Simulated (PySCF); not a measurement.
C$_{8}$H$_{14}$Pt, charge +1, doublet, at a GFN2-xTB geometry (such geometries of metal compounds can be far from the true shape) (the multiplicity is a formal guess) (core potentials on Pt).

Here is a job for PySCF.
```python
from pyscf import gto, scf, dft

mol = gto.M(
    atom='''
Pt    0.22678641    0.12614378    0.01315738
C    -1.25928380   -1.61338976    0.44484247
C    -1.26072526   -1.36201003   -0.98669972
C    -1.77516051   -0.08395167   -1.19422429
C    -2.09115487    0.47757868    0.08683748
C    -1.78414682   -0.48464469    1.08584790
H    -1.03086238   -2.56207329    0.90570929
H    -1.03933133   -2.09680393   -1.74454302
H    -2.01082404    0.36498451   -2.14564058
H    -2.59787905    1.41673710    0.25037397
H    -2.02186196   -0.39990571    2.13358929
C     1.10496902    1.14968287    1.55503629
H     0.99199387    0.57025820    2.47381922
H     0.49555513    2.06090968    1.62240179
H     2.15114736    1.42047763    1.43119934
C     1.28579692    1.22492097   -1.34903145
H     0.68047238    2.13444880   -1.46129972
H     1.30052780    0.68210483   -2.29731169
H     2.30329973    1.49832142   -1.07810365
C     1.88619646   -1.11716102    0.10983573
H     1.81643405   -1.76610109   -0.76683042
H     1.78697877   -1.70148338    1.02704082
H     2.84606283   -0.60724141    0.10865281
''',
    basis='def2-sv(p)',
    ecp={'Pt': 'def2-sv(p)'},
    charge=1,
    spin=1,
    verbose=4,
)

mf = dft.UKS(mol)
mf.xc = 'pbe0'
mf = mf.density_fit(auxbasis='def2-universal-jkfit')
mf.kernel()
```

Estimate the total energy that PySCF with DF-PBE0/def2-SV(P) returns for this input.

-431.6375 Eh

What nuclear repulsion energy does DF-PBE0/def2-SV(P) give?

599.6733 Eh

What is the computed HOMO energy (DF-PBE0/def2-SV(P))?

-11.59 eV

What is the computed <S^2> (DF-PBE0/def2-SV(P))?

0.761

What Mulliken (on the basis functions themselves) charges in atom order does DF-PBE0/def2-SV(P) give?

Pt1 -0.06, C2 -0.10, C3 -0.10, C4 -0.11, C5 -0.12, C6 -0.09, H7 0.19, H8 0.19, H9 0.19, H10 0.19, H11 0.19, C12 -0.50, H13 0.23, H14 0.24, H15 0.22, C16 -0.51, H17 0.24, H18 0.24, H19 0.22, C20 -0.47, H21 0.24, H22 0.24, H23 0.23

These values belong to the state on which the SCF converged, which isn't shown to be the lowest.
